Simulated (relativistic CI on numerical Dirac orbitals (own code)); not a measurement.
## Slater and spin-orbit integrals, Np³⁵⁺

Method of calculation: Dirac-Coulomb-Breit CI, KLI orbitals optimised for each configuration, model QED (radiative potential, 1s self-energy scaled to tabulated hydrogen-like ionisation energies), unscaled Slater integrals (own radial code, finite nucleus).

Slater integrals F^k, G^k are unscaled and averaged over j, outside the closed core [Ar] 3d10; ζ comes from projecting the Hamiltonian with its Breit term on Σ l·s of the shell.

- 4s²4p⁶4d¹⁰4f¹²: F^2(4f,4f) = 321780, F^4(4f,4f) = 209390, F^6(4f,4f) = 153000, ζ(4f) = 28950 cm⁻¹; <r>(4f) = 0.3246, <r^2>(4f) = 0.1211 (bohr units).
- 4s²4p⁶4d¹⁰4f¹¹5s: F^2(4f,4f) = 324310, F^4(4f,4f) = 211140, F^6(4f,4f) = 154320, ζ(4f) = 29452, G^3(4f,5s) = 45772 cm⁻¹; <r>(4f) = 0.3225, <r^2>(4f) = 0.1195, <r>(5s) = 0.5787, <r^2>(5s) = 0.3735 (bohr units).
- 4s²4p⁶4d⁹4f¹³: ζ(4d) = 154380, F^2(4d,4f) = 294850, F^4(4d,4f) = 191600, G^1(4d,4f) = 313020, G^3(4d,4f) = 211910, G^5(4d,4f) = 154480, ζ(4f) = 28756 cm⁻¹; <r>(4d) = 0.339, <r^2>(4d) = 0.1318, <r>(4f) = 0.325, <r^2>(4f) = 0.1214 (bohr units).

Averages of the first 10 configurations, taken without configuration mixing, which lowers the lowest level and can move excited configurations by several eV; other configurations of the list can lie among them:

```csv
Configuration,Parity,States,Average energy above the lowest level (eV)
4s²4p⁶4d¹⁰4f¹²,even,91,14.3
4s²4p⁶4d¹⁰4f¹¹5s,odd,728,226.6
4s²4p⁶4d⁹4f¹³,odd,140,391.9
4s²4p⁶4d¹⁰4f¹⁰5s²,even,1001,452.3
4s²4p⁶4d⁸4f¹⁴,even,45,772.4
4s²4p⁶4d¹⁰4f¹¹5p,even,2184,356.3
4s²4p⁶4d¹⁰4f¹⁰5s5p,odd,12012,578.3
4s²4p⁵4d¹⁰4f¹³,even,84,775.9
4s²4p⁶4d⁹4f¹²5s,even,1820,601.6
4s²4p⁶4d¹⁰4f¹¹5f,even,5096,653.0
```

Timing: the run behind this took 1.7 s of wall time on one thread (processor not recorded).
